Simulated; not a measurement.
Consider the cleavage of the B–Al bond: `[BH2][Al]1[CH2][CH]1C` + `CCN` → `BNCC` + `C[CH]1[CH2][AlH]1`.

Program: an electronic-structure code. Geometries: PBE0-D4/def2-TZVP. ΔE: electronic, gas phase. CCSD(T)/CBS is the MP2 limit (def2-TZVPP, def2-QZVPP) plus CCSD(T) − MP2 in def2-TZVPP, frozen cores. DFT in def2-TZVPP. Each species was taken in one conformer, which may not be the lowest.

| species | PBE0-D4 energy (Eh) |
| --- | --- |
| `[BH2][Al]1[CH2][CH]1C` | -386.07543 |
| `CCN` | -135.06578 |
| `BNCC` | -160.52050 |
| `C[CH]1[CH2][AlH]1` | -360.67996 |

(1) Work out ΔE.

Largest T1 diagnostic among the species: 0.020, so the coupled-cluster value is less sure than usual.

Results:

(1) ΔE = (-160.52050) + (-360.67996) − (-386.07543) − (-135.06578) = -0.05925 Eh = -155.6 kJ/mol. CCSD(T)/CBS gives -164.7 kJ/mol.

From PBE to PBE0 (25 % exact exchange), in def2-TZVPP and without D4, ΔE moves by −13.5 kJ/mol.

Wall-clock times of runs on species here: PBE0-D4/def2-TZVP vibrational analysis (3 runs), 47 s to 3.4 min each. They ran on 2 threads of Arm Neoverse V1 (where recorded). Some shared hosts; development build.
